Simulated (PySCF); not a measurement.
Isomers of C5H9NO and their computed core-level spectra.

Computed, not measured: delta-SCF UKS SCAN, pcX-2 on the ionised atom, pcseg-1 elsewhere, spin-free X2C in PySCF. Geometries: PBE0-D3(BJ)/def2-SVP; isolated species, one conformer each.

Line lists (1s up to Mg, 2p3/2 beyond; areas count atoms within a level, one atom standing for each set equivalent by bonding):
1. C 1s: 289.97 (area 1), 290.68 (area 1), 290.71 (area 1), 292.16 (area 1), 293.42 (area 1) eV; N 1s: 404.34 eV; O 1s: 539.14 eV
2. C 1s: 289.55 (area 1), 291.52 (area 1), 291.91 (area 1), 292.19 (area 2) eV; N 1s: 405.93 eV; O 1s: 536.08 eV
3. C 1s: 290.39 (area 1), 290.66 (area 1), 292.03 (area 2), 293.17 (area 1) eV; N 1s: 405.52 eV; O 1s: 536.28 eV

Structures:
A. `O(CC(=C)C)/C=N/[H]`
B. `CN(C)/C=C/C=O`
C. `C=CC(=O)N(C)C`

Question: Match each list to its structure.

Answer: 
- 1 = A: no other candidate has these counts of sites. C 1s: 289.97 terminal =CH2 carbon, 290.68 fully substituted alkene carbon, 290.71 allylic carbon, 292.16 sp3 carbon bound to oxygen, 293.42 C=N carbon; N 1s: 404.34 C=N nitrogen; O 1s: 539.14 oxygen bonded to 2 C.
- 2 = B: another candidate has the same counts of sites, so positions decide. C 1s: 289.55 alkene CH carbon, 291.52 vinylic carbon bearing nitrogen, 291.91 aldehyde carbon, 292.19 N-methyl carbon (×2); N 1s: 405.93 enamine nitrogen; O 1s: 536.08 aldehyde oxygen.
- 3 = C: another candidate has the same counts of sites, so positions decide. C 1s: 290.39 terminal =CH2 carbon, 290.66 alkene CH carbon, 292.03 N-methyl carbon (×2), 293.17 amide carbonyl carbon; N 1s: 405.52 amide nitrogen; O 1s: 536.28 amide oxygen.

2 of these hole states are spin-contaminated (⟨S²⟩ up to 0.94, against 0.75; counted from 0.85) and less certain.

Timing: 3 timed runs behind this (inputs of 16 atoms) took 89 s to 1.8 min of wall time each, on one thread (processor not recorded).
